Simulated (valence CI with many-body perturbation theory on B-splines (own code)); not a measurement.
# Ladder of approximations for Bh²⁴⁺

Computed by valence CI with perturbative core correlation (CI+MBPT): five valence electrons over a frozen Dirac-Fock core [Xe] 4f14 5d10, radial functions for each j: 7 s, 7 p, 7 d, 7 f, 4 g, 2 h, with the one-electron correlation potential Σ1 (screened to all orders), the two-electron term Σ2, the three-electron term Σ3, Breit, model QED; selected single and double excitations, second order for the rest, scaled by the run's own slope (own B-spline code, finite nucleus).

No measured spectrum was set against this ion. As an estimate, terms of the open shell hold to a few per cent of their energy, and close levels can change places; configurations with another count of f electrons can be misplaced by thousands of cm⁻¹. Core correlation moves these levels by up to 14000 cm⁻¹, and in measured spectra 5 to 20 % of such shifts remained as error; rates that hang on mixing are uncertain with them. Among the levels kept, up to 340 cm⁻¹ of a level comes from second order outside the variational space, and about a tenth of that is noise between levels of different J, which matters for small intervals. The start configuration was taken from a lighter ion of the sequence.

Each rung adds one term. CI alone is the Dirac-Coulomb CI over the frozen core; QED comes last and gives the full result, which names the levels. Energies are above (5f5/2^3 6s^2) J=9/2 on the same rung, in eV.

Levels are named by their leading jj configuration (3d3/2^4 stands for four electrons in 3d with j = 3/2), which in mixed levels can hold well under half, so a name can repeat and another be missing. Letters in brackets count levels of one name in rising energy.

| Level | CI alone | + Σ1 | + Σ2 | + Σ3 | + Breit | Full |
| --- | --- | --- | --- | --- | --- | --- |
| (5f5/2^3 6s^2) J=3/2 | 2.795 | 2.801 | 2.722 | 2.756 | 2.787 | 2.788 |
| (5f5/2^3 6s^2) J=5/2 | 4.687 | 4.707 | 4.551 | 4.578 | 4.596 | 4.594 |
| (5f5/2^2 5f7/2 6s^2) J=11/2 [a] | 4.861 | 5.004 | 5.121 | 5.119 | 4.969 | 4.991 |
| (5f5/2^2 5f7/2 6s^2) J=9/2 [a] | 6.549 | 6.689 | 6.797 | 6.782 | 6.648 | 6.669 |
| (5f5/2^2 5f7/2 6s^2) J=13/2 | 7.460 | 7.628 | 7.643 | 7.641 | 7.448 | 7.472 |
| (5f5/2^2 5f7/2 6s^2) J=5/2 [a] | 7.473 | 7.620 | 7.636 | 7.645 | 7.527 | 7.549 |
| (5f5/2^4 6s) J=7/2 | 10.345 | 10.710 | 8.646 | 8.682 | 8.140 | 7.554 |
| (5f5/2^2 5f7/2 6s^2) J=3/2 [a] | 7.376 | 7.525 | 7.609 | 7.667 | 7.556 | 7.578 |
| (5f5/2^2 5f7/2 6s^2) J=7/2 [a] | 7.742 | 7.891 | 7.960 | 7.951 | 7.819 | 7.840 |
| (5f5/2^2 5f7/2 6s^2) J=7/2 [b] | 8.895 | 9.055 | 8.996 | 9.012 | 8.885 | 8.906 |
| (5f5/2^2 5f7/2 6s^2) J=15/2 | 9.157 | 9.328 | 9.173 | 9.170 | 8.959 | 8.983 |
| (5f5/2^4 6s) J=9/2 | 11.734 | 12.109 | 10.159 | 10.178 | 9.618 | 9.032 |
| (5f5/2^2 5f7/2 6s^2) J=1/2 | 9.899 | 10.055 | 9.939 | 10.011 | 9.906 | 9.930 |
| (5f5/2^2 5f7/2 6s^2) J=5/2 [b] | 9.947 | 10.095 | 9.972 | 10.015 | 9.914 | 9.934 |
| (5f5/2^2 5f7/2 6s^2) J=3/2 [b] | 9.945 | 10.097 | 9.980 | 10.030 | 9.919 | 9.940 |
| (5f5/2^2 5f7/2 6s^2) J=11/2 [b] | 10.176 | 10.339 | 10.179 | 10.216 | 10.053 | 10.076 |
| (5f5/2^4 6s) J=3/2 | 13.185 | 13.540 | 11.452 | 11.526 | 11.021 | 10.432 |
| (5f5/2^2 5f7/2 6s^2) J=9/2 [b] | 10.850 | 11.045 | 10.916 | 10.925 | 10.750 | 10.776 |
| (5f5/2^4 6s) J=5/2 | 13.626 | 13.987 | 11.980 | 12.039 | 11.520 | 10.932 |
| (5f5/2 5f7/2^2 6s^2) J=13/2 [a] | 11.376 | 11.644 | 11.762 | 11.749 | 11.465 | 11.506 |
| (5f5/2^3 5f7/2 6s) J=11/2 [a] | 14.897 | 15.403 | 13.511 | 13.548 | 12.849 | 12.285 |
| (5f5/2^3 5f7/2 6s) J=9/2 [a] | 15.498 | 15.966 | 14.067 | 14.083 | 13.434 | 12.862 |
| (5f5/2 5f7/2^2 6s^2) J=9/2 [a] | 12.675 | 12.957 | 13.122 | 13.101 | 12.827 | 12.870 |
| (5f5/2 5f7/2^2 6s^2) J=7/2 | 12.953 | 13.242 | 13.434 | 13.418 | 13.155 | 13.198 |
| (5f5/2 5f7/2^2 6s^2) J=15/2 | 13.232 | 13.523 | 13.497 | 13.492 | 13.163 | 13.207 |
| (5f5/2^3 5f7/2 6s) J=1/2 | 15.952 | 16.445 | 14.468 | 14.552 | 13.913 | 13.346 |
| (5f5/2 5f7/2^2 6s^2) J=11/2 [a] | 13.328 | 13.609 | 13.738 | 13.706 | 13.421 | 13.464 |
| (5f5/2 5f7/2^2 6s^2) J=3/2 [a] | 13.320 | 13.608 | 13.818 | 13.871 | 13.623 | 13.666 |
| (5f5/2^3 5f7/2 6s) J=7/2 [a] | 16.427 | 16.908 | 14.961 | 15.004 | 14.354 | 13.785 |
| (5f5/2^3 5f7/2 6s) J=3/2 [a] | 16.646 | 17.140 | 15.132 | 15.205 | 14.558 | 13.992 |
| (5f5/2^3 5f7/2 6s) J=13/2 [a] | 16.693 | 17.223 | 15.279 | 15.307 | 14.565 | 14.003 |

How does the ionisation energy move along the ladder, and which term matters most?

CI alone 586.47, + Σ1 589.22, + Σ2 592.36, + Σ3 592.17, + Breit 592.15, + QED 592.27 eV. The largest step is Σ2, 3.13 eV.

Time and hardware: the calculation behind this took 24 min on one thread of Intel Xeon at 2.3 GHz. The host was shared with other jobs.
